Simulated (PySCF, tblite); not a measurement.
Isomers of C7H6F (doublet state), one GFN2-xTB conformer each. Single-point energies are computed at B3LYP/pcH-1 (PySCF, gas phase, no added dispersion term), electronic only. GFN2-xTB treats the open shell by occupation alone, and not every SCF solution was tested for stability.

Task: Rank them by B3LYP/pcH-1 energy, lowest first (kcal/mol).
A. `[C@@]12(C[C@H]2F)[C](C1)C#C` [radical]
B. `C1=CC[C]([C@@H]1C#C)F` [radical]
C. `[F:1][C:2]1=[CH:3][CH2:4][CH:5]=[C:6][CH:7]=[CH:8]1` (doublet state) with C2–C3–C4–C5 55°, C3–C4–C5–C6 -70°, C5–C6–C7–C8 28°, F1–C2–C8–C7 166°
D. `C#C[C]1C=CC[C@H]1F` [radical]
E. `[C]1(C[C@@]12[C@@H](C2)C#C)F` [radical]

Result: D (0.0), C (8.4), B (25.8), A (56.5), E (67.0).

As drawn, the highest has a three-membered ring and a quaternary carbon, which the lowest lacks. GFN2-xTB itself gives, in the same order: 0.0, 9.0, 24.5, 42.7, 55.2. Both levels put the same isomer lowest; measured from each level's own lowest isomer, the values differ by up to 13.8 kcal/mol (C#C[C]1C[C@@]12C[C@H]2F: 42.7 against 56.5).

Task: What happens when harmonic zero-point energies from GFN2-xTB frequencies are added?

Result: 
| SMILES | ZPE (kcal/mol) | electronic (kcal/mol) | with ZPE (kcal/mol) |
| --- | --- | --- | --- |
| C#C[C]1C=CC[C@H]1F | 63.9 | 0.0 | 0.0 |
| FC1=CCC=[C]C=C1 | 64.5 | 8.4 | 9.0 |
| C#C[C@@H]1C=CC[C]1F | 63.5 | 25.8 | 25.4 |
| C#C[C]1C[C@@]12C[C@H]2F | 62.8 | 56.5 | 55.4 |
| C#C[C@@H]1C[C@]12C[C]2F | 63.4 | 67.0 | 66.6 |

The zero-point energies span 1.7 kcal/mol. The order is unchanged.

Wall-clock times with 14 atoms in the input: PySCF (5 runs), 48 to 63 s each. They ran on one thread of Arm Neoverse V1 or Arm Neoverse V2. The hosts were shared, so the times are rough.
